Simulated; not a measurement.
Candidate structures and what became of them. C2H8GaN, drawn as C[NH][GaH][CH3]. Multiplicity 1 throughout.

Atoms are numbered as in this geometry, which each start damages in one way:

```xyz
12

C     -2.1806     0.1426    -0.2127
N     -0.7946     0.3111    -0.4622
Ga     0.4603    -0.0248     0.7223
C      2.4022    -0.0086     0.1055
H     -2.6752    -0.0788    -1.1941
H     -2.4628    -0.5785     0.5612
H     -2.6560     1.1161     0.1051
H     -0.5596     0.4577    -1.4686
H      0.2926    -1.3444     1.7472
H      3.0136     0.0931     1.0363
H      2.6038    -0.9654    -0.3999
H      2.5564     0.8800    -0.5401
```
Charge 0, spin multiplicity 1.

Level of theory: PBE/def2-TZVP, restricted.

```tsv
	start	first stationary point	final structure	point group	ΔE (kcal/mol)
A	positions of N2 and Ga3 exchanged	minimum	same bonds	Cs	0.0
B	bond Ga3-C4 stretched by 0.9 A	minimum	same bonds	Cs	0.0
C	all coordinates scaled by 1.40	minimum	same bonds	Cs	0.0
D	all coordinates scaled by 0.85	minimum	same bonds	Cs	0.0
E	every atom displaced at random, sigma 0.10 A	minimum	same bonds	Cs	0.0
F	H12 moved onto N2	minimum	lost C–H; formed N–H (bonds: 1 C–Ga, 5 C–H, 1 C–N, 1 Ga–H, 1 Ga–N, 2 H–N)	C1	41.2
G	all coordinates scaled by 1.20	minimum	same bonds	Cs	0.0
```

ΔE is the electronic energy of the final structure above the lowest one found. Bonds are judged by distance (1.2 times the sum of covalent radii, 1.32 for bridging hydrogen, 1.5 where pieces are held stiffly; atoms across a flat four-ring of two O, N, S or halogen bridges, and doubly bridged s-block atoms, are not joined). These are local relaxations, not a global search.
